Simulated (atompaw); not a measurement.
What one change does to a pseudopotential (Ra, PAW (atompaw))

| Property | Result |
| --- | --- |
| Element | Ra (Z = 88) |
| Generator | atompaw 4.2.0.5 |
| Type | PAW |
| Functional | PBE |
| Relativity | scalar-relativistic |
| Frozen core | [Xe] 4f14 5d10 |
| Valence charge | 10 |
| Reference configuration | 6s2 6p6 6d0 7s1.5 7p0 (charge +0.5) |
| Partial waves | 6s (bound): rc 2.85 bohr; 7s (bound): rc 3.00 bohr; 6p (bound): rc 3.00 bohr; 7p (bound, empty): rc 3.00 bohr; 6d (bound, empty): rc 3.00 bohr; 6d channel at 0.7 Ry: rc 3.00 bohr |
| Local potential | bessel scheme, radius 2.05 bohr |
| Core correction | smooth core density matched at 2.75 bohr |
| Augmentation charge | besselshape compensation charge, radius 2.60 bohr; PAW radius 3.00 bohr; waves and projectors: custom rrkj gramschmidtortho |

Change: local potential bessel scheme, radius 1.60 bohr.

Cutoffs: the cutoffs (Ry, on a coarse ladder) from which the occupation-weighted sum of valence levels, in a spherical-Bessel basis at the reference potential, stays within 10 and 1 mRy of its value at 400 Ry; they do not see the model core or the augmentation charge, which bear on the density cutoff.

Problem. What does the change do?

Solution. The potential gets neither clearly harder nor softer (10 Ry and 15 Ry → 10 Ry and 15 Ry); the range in which the s phases agree widens (upper end 3.8 → at the end of the scan); neither file shows a bound ghost.

```csv
quantity,base,changed
"cutoff, loose",10 Ry,10 Ry
"cutoff, tight",15 Ry,15 Ry
bound ghosts,none,none
s: phases at 3.02 bohr within 0.05 rad from the reference energy up to (Ry; the scan ends near 5),3.8,to the end of the scan
p: phases at 3.02 bohr within 0.05 rad from the reference energy up to (Ry; the scan ends near 5),1.5,1.6
d: phases at 3.02 bohr within 0.05 rad from the reference energy up to (Ry; the scan ends near 5),3.2,3.1
lowest overlap eigenvalue by channel,"s 0.07, p 0.08, d 0.82","s 0.07, p 0.04, d 0.77"
```

 The cutoffs see the waves, projectors and local potential, not the compensation charge or the core.

Timing: of two timed runs behind this, the shorter took 46 s of wall time and the longer 48 s, on one thread (processor not recorded).
